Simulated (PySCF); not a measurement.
PySCF input for C₂H₆BrNZn, SMILES C[N](C)[Zn][Br], B3LYP/def2-TZVP. Coordinates come from a B3LYP-D3(BJ)/def2-SVP optimisation. The structure was generated by enumeration; whether it is a known compound was not checked. The values are those of a single conformer.

```python
import numpy as np
from pyscf import gto, scf, dft, lo
from pyscf.data import radii
from pyscf.prop.polarizability import rks as pol

mol = gto.M(
    atom='''
    Zn    0.19887139   -0.00036306   -0.00000000
    Br   -2.04924173    0.00367804    0.00000000
    N     2.01545154   -0.11685254   -0.00000000
    C     2.79373888    0.02777887    1.20770226
    C     2.79373888    0.02777887   -1.20770226
    H     3.61135575   -0.72283048    1.25381384
    H     3.27736183    1.02580472    1.30190393
    H     2.17342816   -0.11958328    2.10719109
    H     3.27736184    1.02580472   -1.30190393
    H     3.61135575   -0.72283048   -1.25381383
    H     2.17342817   -0.11958327   -2.10719109
    ''',
    basis='def2-TZVP',
    charge=0,
    spin=0,
    symmetry=True,
    max_memory=1600,
    verbose=4,
)
mf = dft.RKS(mol, xc='b3lyp').density_fit(auxbasis='def2-universal-jkfit')
mf.grids.level = 3
mf.conv_tol = 1e-10
mf.max_cycle = 100
mf.kernel()
mf.analyze()

# [left out here: the lines that compute and print the populations, bond orders and multipoles]
```

It prints:

```
[...]
MO #184 (A' #110), energy= 3.70653117400299 occ= 0
MO #185 (A" #75), energy= 3.99204182967168 occ= 0
MO #186 (A' #111), energy= 3.99510079574499 occ= 0
MO #187 (A' #112), energy= 3.99745780392795 occ= 0
MO #188 (A" #76), energy= 4.00105059221183 occ= 0
MO #189 (A' #113), energy= 4.02991489450434 occ= 0
MO #190 (A' #114), energy= 4.09518180493804 occ= 0
MO #191 (A" #77), energy= 4.11136726306456 occ= 0
MO #192 (A" #78), energy= 4.12646884841404 occ= 0
MO #193 (A" #79), energy= 4.16583484701767 occ= 0
MO #194 (A' #115), energy= 4.21072048368621 occ= 0
MO #195 (A' #116), energy= 4.26606554286341 occ= 0
MO #196 (A' #117), energy= 4.32097185025846 occ= 0
MO #197 (A" #80), energy= 4.32312376344479 occ= 0
MO #198 (A' #118), energy= 4.47384061164607 occ= 0
MO #199 (A' #119), energy= 4.60811349585482 occ= 0
MO #200 (A" #81), energy= 4.7063662015651 occ= 0
MO #201 (A' #120), energy= 4.76662969595202 occ= 0
MO #202 (A" #82), energy= 4.78540537880445 occ= 0
MO #203 (A' #121), energy= 4.86246662680857 occ= 0
MO #204 (A' #122), energy= 4.92269440902622 occ= 0
MO #205 (A" #83), energy= 4.94695955382359 occ= 0
MO #206 (A' #123), energy= 4.97183219247842 occ= 0
MO #207 (A' #124), energy= 5.07820538678584 occ= 0
MO #208 (A" #84), energy= 5.1604465427652 occ= 0
MO #209 (A" #85), energy= 5.17856665005788 occ= 0
MO #210 (A' #125), energy= 5.28580235274308 occ= 0
MO #211 (A" #86), energy= 5.3269176488361 occ= 0
MO #212 (A" #87), energy= 5.48235312765349 occ= 0
MO #213 (A' #126), energy= 5.52344597743652 occ= 0
MO #214 (A' #127), energy= 5.5902164044102 occ= 0
MO #215 (A' #128), energy= 6.46911929688618 occ= 0
MO #216 (A" #88), energy= 6.46922438526036 occ= 0
MO #217 (A" #89), energy= 6.47598059404963 occ= 0
MO #218 (A' #129), energy= 6.47689318134468 occ= 0
MO #219 (A' #130), energy= 6.51237597586173 occ= 0
MO #220 (A" #90), energy= 6.53371618254402 occ= 0
MO #221 (A' #131), energy= 6.6834436275593 occ= 0
MO #222 (A' #132), energy= 7.41140930906273 occ= 0
MO #223 (A' #133), energy= 22.2887216323093 occ= 0
MO #224 (A" #91), energy= 22.328461109896 occ= 0
MO #225 (A' #134), energy= 32.2412334897355 occ= 0
 ** Mulliken pop on meta-lowdin orthogonal AOs  **
 ** Mulliken pop  **
pop of  0 Zn 1s           1.99998
pop of  0 Zn 2s           1.99973
pop of  0 Zn 3s           1.99925
pop of  0 Zn 4s           0.77079
pop of  0 Zn 5s           0.01010
pop of  0 Zn 6s           0.00103
pop of  0 Zn 2px          1.99997
pop of  0 Zn 2py          1.99997
pop of  0 Zn 2pz          1.99997
pop of  0 Zn 3px          1.99994
pop of  0 Zn 3py          1.99994
pop of  0 Zn 3pz          1.99993
pop of  0 Zn 4px          0.01734
pop of  0 Zn 4py          0.07584
pop of  0 Zn 4pz          0.01519
pop of  0 Zn 5px          0.01400
pop of  0 Zn 5py          0.00374
pop of  0 Zn 5pz          0.00207
pop of  0 Zn 6px          0.00043
pop of  0 Zn 6py          0.00071
pop of  0 Zn 6pz          0.00029
pop of  0 Zn 3dxy         1.99685
pop of  0 Zn 3dyz         1.99863
pop of  0 Zn 3dz^2        1.98373
pop of  0 Zn 3dxz         1.99570
pop of  0 Zn 3dx2-y2      1.95639
pop of  0 Zn 4dxy         0.00328
pop of  0 Zn 4dyz         0.00021
pop of  0 Zn 4dz^2        0.00049
pop of  0 Zn 4dxz         0.00131
pop of  0 Zn 4dx2-y2      0.00121
pop of  0 Zn 5dxy         0.00353
pop of  0 Zn 5dyz         0.00098
pop of  0 Zn 5dz^2        0.00096
pop of  0 Zn 5dxz         0.00171
pop of  0 Zn 5dx2-y2      0.00107
pop of  0 Zn 6dxy         0.00181
pop of  0 Zn 6dyz         0.00002
pop of  0 Zn 6dz^2        0.00048
pop of  0 Zn 6dxz         0.00056
pop of  0 Zn 6dx2-y2      0.00091
pop of  0 Zn 4f-3         0.00001
pop of  0 Zn 4f-2         0.00000
pop of  0 Zn 4f-1         0.00000
pop of  0 Zn 4f+0         0.00000
pop of  0 Zn 4f+1         0.00001
pop of  0 Zn 4f+2         0.00000
pop of  0 Zn 4f+3         0.00001
pop of  1 Br 1s           1.99997
pop of  1 Br 2s           1.99928
pop of  1 Br 3s           1.99899
pop of  1 Br 4s           1.96188
pop of  1 Br 5s           0.00372
pop of  1 Br 6s           0.00177
pop of  1 Br 2px          1.99998
pop of  1 Br 2py          1.99998
pop of  1 Br 2pz          1.99998
pop of  1 Br 3px          1.99970
pop of  1 Br 3py          1.99977
pop of  1 Br 3pz          1.99977
pop of  1 Br 4px          1.66283
pop of  1 Br 4py          1.97756
pop of  1 Br 4pz          1.97237
pop of  1 Br 5px          0.00134
pop of  1 Br 5py          0.00324
pop of  1 Br 5pz          0.00243
pop of  1 Br 6px          0.00102
pop of  1 Br 6py          0.00045
pop of  1 Br 6pz          0.00024
pop of  1 Br 3dxy         1.99992
pop of  1 Br 3dyz         1.99994
pop of  1 Br 3dz^2        1.99993
pop of  1 Br 3dxz         1.99992
pop of  1 Br 3dx2-y2      1.99992
pop of  1 Br 4dxy         0.00562
pop of  1 Br 4dyz         0.00009
pop of  1 Br 4dz^2        0.00287
pop of  1 Br 4dxz         0.00405
pop of  1 Br 4dx2-y2      0.00848
pop of  1 Br 5dxy         0.00214
pop of  1 Br 5dyz         0.00001
pop of  1 Br 5dz^2        0.00032
pop of  1 Br 5dxz         0.00099
pop of  1 Br 5dx2-y2      0.00094
pop of  1 Br 6dxy         0.00015
pop of  1 Br 6dyz         0.00000
pop of  1 Br 6dz^2        0.00000
pop of  1 Br 6dxz         0.00004
pop of  1 Br 6dx2-y2      0.00001
pop of  1 Br 4f-3         0.00047
pop of  1 Br 4f-2         0.00001
pop of  1 Br 4f-1         0.00003
pop of  1 Br 4f+0         0.00015
pop of  1 Br 4f+1         0.00043
pop of  1 Br 4f+2         0.00027
pop of  1 Br 4f+3         0.00072
pop of  2 N 1s            1.99992
pop of  2 N 2s            1.36983
pop of  2 N 3s            0.00713
pop of  2 N 4s            0.00035
pop of  2 N 5s            0.00010
pop of  2 N 2px           1.35494
pop of  2 N 2py           1.76456
pop of  2 N 2pz           1.10781
pop of  2 N 3px           0.00623
pop of  2 N 3py           0.03262
pop of  2 N 3pz           0.00172
pop of  2 N 4px           0.00029
pop of  2 N 4py           0.00234
pop of  2 N 4pz           0.00019
pop of  2 N 3dxy          0.00163
pop of  2 N 3dyz          0.00025
pop of  2 N 3dz^2         0.00146
pop of  2 N 3dxz          0.00121
pop of  2 N 3dx2-y2       0.00202
pop of  2 N 4dxy          0.00077
pop of  2 N 4dyz          0.00011
pop of  2 N 4dz^2         0.00020
pop of  2 N 4dxz          0.00015
pop of  2 N 4dx2-y2       0.00045
pop of  2 N 4f-3          0.00025
pop of  2 N 4f-2          0.00001
pop of  2 N 4f-1          0.00011
pop of  2 N 4f+0          0.00011
pop of  2 N 4f+1          0.00045
pop of  2 N 4f+2          0.00014
pop of  2 N 4f+3          0.00031
pop of  3 C 1s            1.99989
pop of  3 C 2s            1.02516
pop of  3 C 3s            0.00276
pop of  3 C 4s            0.00102
pop of  3 C 5s            0.00007
pop of  3 C 2px           1.06527
pop of  3 C 2py           1.12398
pop of  3 C 2pz           0.97146
pop of  3 C 3px           0.00250
pop of  3 C 3py           0.00409
pop of  3 C 3pz           0.00419
pop of  3 C 4px           0.00048
pop of  3 C 4py           0.00014
pop of  3 C 4pz           0.00055
pop of  3 C 3dxy          0.00209
pop of  3 C 3dyz          0.00179
pop of  3 C 3dz^2         0.00145
pop of  3 C 3dxz          0.00183
pop of  3 C 3dx2-y2       0.00094
pop of  3 C 4dxy          0.00015
pop of  3 C 4dyz          0.00003
pop of  3 C 4dz^2         0.00020
pop of  3 C 4dxz          0.00025
pop of  3 C 4dx2-y2       0.00008
pop of  3 C 4f-3          0.00029
pop of  3 C 4f-2          0.00003
pop of  3 C 4f-1          0.00014
pop of  3 C 4f+0          0.00005
pop of  3 C 4f+1          0.00113
pop of  3 C 4f+2          0.00006
pop of  3 C 4f+3          0.00061
pop of  4 C 1s            1.99989
pop of  4 C 2s            1.02516
pop of  4 C 3s            0.00276
pop of  4 C 4s            0.00102
pop of  4 C 5s            0.00007
pop of  4 C 2px           1.06527
pop of  4 C 2py           1.12398
pop of  4 C 2pz           0.97146
pop of  4 C 3px           0.00250
pop of  4 C 3py           0.00409
pop of  4 C 3pz           0.00419
pop of  4 C 4px           0.00048
pop of  4 C 4py           0.00014
pop of  4 C 4pz           0.00055
pop of  4 C 3dxy          0.00209
pop of  4 C 3dyz          0.00179
pop of  4 C 3dz^2         0.00145
pop of  4 C 3dxz          0.00183
pop of  4 C 3dx2-y2       0.00094
pop of  4 C 4dxy          0.00015
pop of  4 C 4dyz          0.00003
pop of  4 C 4dz^2         0.00020
pop of  4 C 4dxz          0.00025
pop of  4 C 4dx2-y2       0.00008
pop of  4 C 4f-3          0.00029
pop of  4 C 4f-2          0.00003
pop of  4 C 4f-1          0.00014
pop of  4 C 4f+0          0.00005
pop of  4 C 4f+1          0.00113
pop of  4 C 4f+2          0.00006
pop of  4 C 4f+3          0.00061
pop of  5 H 1s            0.89959
pop of  5 H 2s            0.00397
pop of  5 H 3s            0.00268
pop of  5 H 2px           0.00044
pop of  5 H 2py           0.00041
pop of  5 H 2pz           0.00011
pop of  6 H 1s            0.90800
pop of  6 H 2s            0.00391
pop of  6 H 3s            0.00272
pop of  6 H 2px           0.00020
pop of  6 H 2py           0.00070
pop of  6 H 2pz           0.00012
pop of  7 H 1s            0.89175
pop of  7 H 2s            0.00381
pop of  7 H 3s            0.00230
pop of  7 H 2px           0.00019
pop of  7 H 2py           0.00008
pop of  7 H 2pz           0.00061
pop of  8 H 1s            0.90800
pop of  8 H 2s            0.00391
pop of  8 H 3s            0.00272
pop of  8 H 2px           0.00020
pop of  8 H 2py           0.00070
pop of  8 H 2pz           0.00012
pop of  9 H 1s            0.89959
pop of  9 H 2s            0.00397
pop of  9 H 3s            0.00268
pop of  9 H 2px           0.00044
pop of  9 H 2py           0.00041
pop of  9 H 2pz           0.00011
pop of  10 H 1s           0.89175
pop of  10 H 2s           0.00381
pop of  10 H 3s           0.00230
pop of  10 H 2px          0.00019
pop of  10 H 2py          0.00008
pop of  10 H 2pz          0.00061
 [note: PySCF takes these on meta-Lowdin orbitals]
 ** Mulliken atomic charges  **
charge of    0Zn =      1.13995
charge of    1Br =     -0.61374
charge of    2N =     -0.65768
charge of    3C =     -0.21269
charge of    4C =     -0.21269
charge of    5H =      0.09281
charge of    6H =      0.08435
charge of    7H =      0.10126
charge of    8H =      0.08435
charge of    9H =      0.09281
charge of   10H =      0.10126
Dipole moment(X, Y, Z, Debye):  1.89854,  0.21860,  0.00000
Mulliken charges [ 0.3396 -0.2804 -0.2008 -0.2385 -0.2385  0.1032  0.0996  0.1065  0.0996
  0.1032  0.1065] spin [0. 0. 0. 0. 0. 0. 0. 0. 0. 0. 0.]
lowdin charges [ 0.1084  0.0786 -0.1495 -0.3477 -0.3477  0.1073  0.1035  0.1181  0.1035
  0.1073  0.1181] spin [0. 0. 0. 0. 0. 0. 0. 0. 0. 0. 0.]
meta_lowdin charges [ 1.14   -0.6137 -0.6577 -0.2127 -0.2127  0.0928  0.0844  0.1013  0.0844
  0.0928  0.1013] spin [0. 0. 0. 0. 0. 0. 0. 0. 0. 0. 0.]
IAO charges [ 1.2985 -0.6593 -0.7788 -0.2806 -0.2806  0.1158  0.1051  0.1295  0.1051
  0.1158  0.1295] spin [0. 0. 0. 0. 0. 0. 0. 0. 0. 0. 0.]
bond order Zn1-Br2: Mayer 1.085, Wiberg (Lowdin) 1.780
bond order Zn1-N3: Mayer 1.094, Wiberg (Lowdin) 1.105
bond order Zn1-C4: Mayer 0.023, Wiberg (Lowdin) 0.169
bond order N3-C4: Mayer 0.973, Wiberg (Lowdin) 1.413
bond order Zn1-C5: Mayer 0.023, Wiberg (Lowdin) 0.169
bond order N3-C5: Mayer 0.973, Wiberg (Lowdin) 1.413
bond order C4-C5: Mayer -0.002, Wiberg (Lowdin) 0.192
bond order C4-H6: Mayer 0.961, Wiberg (Lowdin) 0.915
bond order C4-H7: Mayer 0.961, Wiberg (Lowdin) 0.920
bond order C4-H8: Mayer 0.977, Wiberg (Lowdin) 0.907
bond order C5-H9: Mayer 0.961, Wiberg (Lowdin) 0.920
bond order C5-H10: Mayer 0.961, Wiberg (Lowdin) 0.915
bond order C5-H11: Mayer 0.977, Wiberg (Lowdin) 0.907
dipole / D [1.8985 0.2186 0.    ] traceless quadrupole (Buckingham) / D A [[-4.6541  0.5882  0.    ]
 [ 0.5882  0.1927 -0.    ]
 [ 0.     -0.      4.4614]]
ESP charges [ 0.6129 -0.3462 -0.2452 -0.4499 -0.4499  0.1517  0.1431  0.1442  0.1431
  0.1517  0.1442]
Isotropic polarizability 80.0805734528
Polarizability anisotropy 47.1845884079
```

Self-consistency was reached.

Cost: about 2.3 core-minutes (a rough figure).
